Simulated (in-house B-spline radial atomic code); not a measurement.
Ionisation energies along the 6-electron series, configuration [He] 2s2 2p2, as differences of self-consistent energies. NIST's values go from ground level to ground level; the uncertainty of those that are theory runs from under 0.1 % in few-electron ions to several per cent in heavy many-electron ones. Computed with an all-electron radial atomic-structure program (B-spline basis): non-relativistic Hartree-Fock, average of the configuration, point nuclei.

This level leaves out relativity, spin-orbit splitting included, which matters for heavy ions.

| ion | configuration after | ionisation energy (eV) | IE/(q+1)² (eV) | -ε less Coulomb ΔSCF (eV) | tabulated value (eV) | tabulated kind | computed minus tabulated (eV) |
| --- | --- | --- | --- | --- | --- | --- | --- |
| Pu88+ | [He] 2s2 2p1 | 27693.3 | 3.4962 | 1.1577 | 32800 | tabulated theory | -5107 |
| Am89+ | [He] 2s2 2p1 | 28310.7 | 3.4951 | 1.1578 | 33700 | tabulated theory | -5389 |
| Cm90+ | [He] 2s2 2p1 | ? | ? | ? | ? | tabulated theory | ? |
| Bk91+ | [He] 2s2 2p1 | 29565.8 | 3.4931 | 1.1579 | 35500 | tabulated theory | -5934 |
| Cf92+ | [He] 2s2 2p1 | ? | ? | ? | ? | tabulated theory | ? |
| Es93+ | [He] 2s2 2p1 | 30848.1 | 3.4912 | 1.158 | 37400 | tabulated theory | -6552 |
| Fm94+ | [He] 2s2 2p1 | 31499.4 | 3.4902 | 1.158 | 38400 | tabulated theory | -6901 |
| Md95+ | [He] 2s2 2p1 | ? | ? | ? | ? | tabulated theory | ? |
| No96+ | [He] 2s2 2p1 | 32822.6 | 3.4884 | 1.1581 | 40500 | tabulated theory | -7677 |
| Lr97+ | [He] 2s2 2p1 | 33494.3 | 3.4875 | 1.1581 | 41600 | tabulated theory | -8106 |
| Rf98+ | [He] 2s2 2p1 | 34172.9 | 3.4867 | 1.1582 | 42700 | tabulated theory | -8527 |

(1) Fill in the row of Cm90+.

(2) Fill in the row of Cf92+.

(3) Fill in the row of Md95+.

Results:

(1) ionisation energy (eV): 28934.8; IE/(q+1)² (eV): 3.4941; -ε less Coulomb ΔSCF (eV): 1.1578; tabulated value (eV): 34600; computed minus tabulated (eV): -5665.

(2) ionisation energy (eV): 30203.5; IE/(q+1)² (eV): 3.4921; -ε less Coulomb ΔSCF (eV): 1.1579; tabulated value (eV): 36500; computed minus tabulated (eV): -6296.

(3) ionisation energy (eV): 32157.6; IE/(q+1)² (eV): 3.4893; -ε less Coulomb ΔSCF (eV): 1.1581; tabulated value (eV): 39500; computed minus tabulated (eV): -7342.

Time and hardware: 22 timed runs behind this took 0.02 to 0.04 s of wall time each (median 0.03 s), on one thread (processor not recorded).
